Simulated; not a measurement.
Task: The mean radii <r> (bohr) of the occupied orbitals of an atom or ion are listed with their occupations. All-electron calculation, scalar-relativistic Kohn-Sham, r2SCAN, spin-polarised, spherical densities, finite nucleus; meta-GGA in the generalised Kohn-Sham scheme; Fermi nuclear charge, rms radius of each element as measured or else 0.836 A^(1/3) + 0.57 fm. Program: a radial shooting solver on a logarithmic mesh with Libxc functionals.

orbital  occ.      <r>
1s up       1  0.01301
1s down     1  0.01301
2s up       1  0.05459
2s down     1  0.05458
2p up       3  0.05132
2p down     3  0.05132
3s up       1   0.1408
3s down     1   0.1408
3p up       3   0.1458
3p down     3   0.1458
3d up       5   0.1329
3d down     5   0.1329
4s up       1   0.3037
4s down     1   0.3037
4p up       3   0.3281
4p down     3   0.3281
4d up       5   0.3398
4d down     5   0.3397
4f up       7   0.3327
4f down     7   0.3325
5s up       1   0.6207
5s down     1   0.6206
5p up       3   0.6925
5p down     3   0.6922
5d up       5   0.7851
5d down     4   0.7837
6s up       1    1.209
6s down     1    1.206
6p up       3    1.359
6p down     1    1.362

Name the element and its charge. Open shells, if any, are filled with parallel spins first.

Result: Z = 95, americium, charge +12: Am12+ in [Xe] 4f14 5d9 6s2 6p4. The 1s radius gives Z: for a bare nucleus <r> = (2 gamma + 1)/(2Z) with gamma = sqrt(1 - (Z/c)^2), 0.01285 bohr for Z = 95, and screening makes it slightly larger (0.01301 here). The occupations add up to 83, and the charge is Z minus that.

The calculation behind this took 0.43 s (wall time) on one thread (processor not recorded).
